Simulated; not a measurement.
Reactions of H$_{4}$SeSiTe (`[SeH][SiH2][TeH]`).

Gas-phase electronic energies from the program, PBE0-D4/def2-TZVP geometries. CBS: MP2 limit from def2 TZ/QZ plus the TZ coupled-cluster correction, frozen cores. This one scheme is used for every species. Double bonds are as drawn, so ΔE can hold a change between cis and trans. DFT in def2-TZVPP. Elements past krypton have def2 core potentials. For Ga, Ge, Se, Te outer-core shells are correlated without core-valence functions, which leaves a few kJ/mol of doubt a bond. Scalar relativity is left out up to krypton. One conformer a species, not always the lowest.

```json
{"reaction": "`[SeH][SiH2][TeH]` + `[CH3][AlH][CH3]` → `[CH3][Al]([CH3])[SeH]` + `[SiH3][TeH]`", "CCSD(T)/CBS(def2) (kJ/mol)": "-73"}
{"reaction": "`[SeH][SiH2][TeH]` + H₂S → `S[SiH2][SeH]` + H₂Te", "CCSD(T)/CBS(def2) (kJ/mol)": "6"}
{"reaction": "`[SeH][SiH2][TeH]` + propene → `C=CC[TeH]` + `[SiH3][SeH]`", "CCSD(T)/CBS(def2) (kJ/mol)": "?"}
{"reaction": "`[SeH][SiH2][TeH]` + `C/C=N/CF` → `C/C=N\\C[TeH]` + `F[SiH2][SeH]`", "CCSD(T)/CBS(def2) (kJ/mol)": "?"}
{"reaction": "`[SeH][SiH2][TeH]` + `C=O` → `O=C[TeH]` + `[SiH3][SeH]`", "CCSD(T)/CBS(def2) (kJ/mol)": "?"}
{"reaction": "`[SeH][SiH2][TeH]` + `[Cl][GaH][Cl]` → `[Cl][Ga]([Cl])[SeH]` + `[SiH3][TeH]`", "CCSD(T)/CBS(def2) (kJ/mol)": "-38"}
{"reaction": "`[SeH][SiH2][TeH]` + `BO` → `OB[TeH]` + `[SiH3][SeH]`", "CCSD(T)/CBS(def2) (kJ/mol)": "13"}
{"reaction": "`[SeH][SiH2][TeH]` + PH₃ → `P[SiH2][SeH]` + H₂Te", "CCSD(T)/CBS(def2) (kJ/mol)": "41"}
{"reaction": "`[SeH][SiH2][TeH]` + `[CH3][GeH]([CH3])[Cl]` → `[CH3][Ge]([CH3])([Cl])[SeH]` + `[SiH3][TeH]`", "CCSD(T)/CBS(def2) (kJ/mol)": "-5"}
{"reaction": "`[SeH][SiH2][TeH]` + `BN` → `N[SiH2][TeH]` + `B[SeH]`", "CCSD(T)/CBS(def2) (kJ/mol)": "63"}
```

**Question.** Fill in the missing values. (An estimate is asked.)

**Answer.** Computed: `[SeH][SiH2][TeH]` + propene → `C=CC[TeH]` + `[SiH3][SeH]`: +95.9 kJ/mol; `[SeH][SiH2][TeH]` + `C/C=N/CF` → `C/C=N\C[TeH]` + `F[SiH2][SeH]`: -107.0 kJ/mol; `[SeH][SiH2][TeH]` + `C=O` → `O=C[TeH]` + `[SiH3][SeH]`: +66.2 kJ/mol.

Largest T1 diagnostic: 0.016, for `O=C[TeH]`.

Wall-clock times of runs on species here (3 to 12 atoms): PBE0-D4/def2-TZVPP single point (26 runs), 0.25 to 21 s each on 2 to 4 threads; PBE0-D4/def2-TZVP relaxation (26 runs), 0.6 s to 2.8 min each on 2 to 4 threads, plus one NVIDIA H100 GPU for one of the runs; CCSD(T)/def2-TZVPP single point (26 runs), 0.3 s to 15 min each on 2 to 4 threads, plus one NVIDIA H100 GPU for one of the runs; PBE0-D4/def2-TZVP vibrational analysis (24 runs), 1.5 s to 3.2 min each on 2 to 4 threads. They ran on various AMD EPYC, Arm Neoverse and Intel Xeon processors (where recorded). Some hosts and some GPUs were shared with other jobs. The program was a development build.
